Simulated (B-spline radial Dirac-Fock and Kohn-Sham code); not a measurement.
**Th⁺: photoemission with 387 eV photons**

System: Th⁺, 1s2 2s2 2p6 3s2 3p6 3d10 4s2 4p6 4d10 4f14 5s2 5p6 5d10 6s2 6p6 6d1 7s2.

Input of the calculation (task.json; shells as n, l, electrons):

```json
{"items": [{
  "Z": 90,
  "q": 1,
  "cfg": [[1, 0, 2], [2, 0, 2], [2, 1, 6], [3, 0, 2], [3, 1, 6], [3, 2, 10], [4, 0, 2], [4, 1, 6], [4, 2, 10], [4, 3, 14], [5, 0, 2], [5, 1, 6], [5, 2, 10], [6, 0, 2], [6, 1, 6], [6, 2, 1], [7, 0, 2]],
  "A": 232,
  "rrms": 5.7848,
  "do": ["binding", "quiet", "photo"],
  "hv": [34.7, 39.0, 42.6, 60.0, 67.7, 94.4, 94.6, 207.0, 338.0, 349.0, 365.0, 380.0, 387.0, 424.0, 1420.0, 1910.0, 1930.0, 3270.0, 9210.0, 14800.0, 21500.0, 59900.0, 96100.0, 101000.0]
}]}
```

Run with: `python xray_run.py task.json out`

Level of theory: the independent-particle Dirac-Slater model, thresholds from Dirac-Fock; a radial finite-basis atomic code. The asymmetry parameter β is from the dipole term alone. Kinetic energies are from the vacuum level. Open shells are spread statistically over j, without multiplet splitting.

```tsv
subshell	electrons	binding (eV)	kinetic (eV)	σ (kb)	β
4f5/2	6	361.8	25.18	196	1.55
4f7/2	8	352.6	34.42	466	1.74
5s	2	315.4	71.62	48.0	0.92
5p1/2	2	252.7	134.3	42.7	0.04
5p3/2	4	206.4	180.6	165	-0.05
5d3/2	4	111.3	275.7	83.0	-0.66
5d5/2	6	104.4	282.6	146	-0.21
6s	2	61.77	325.2	15.3	1.37
6p1/2	2	41.37	345.6	9.34	0.12
6p3/2	4	33.07	353.9	34.5	0.44
6d3/2	0.4	12.49	374.5	1.14	-0.31
6d5/2	0.6	12.08	374.9	1.88	0.15
7s	2	11.32	375.7	2.47	1.43
```

Branching ratios of the spin-orbit partners (statistical value in brackets): 4f 2.38 (1.33), 5p 3.86 (2.00), 5d 1.75 (1.50), 6p 3.69 (2.00), 6d 1.65 (1.50).

Run: 7.0 s of CPU time on 1 thread of Intel(R) Xeon(R) Platinum 8559C (shared host), peak memory 0.50 GiB.
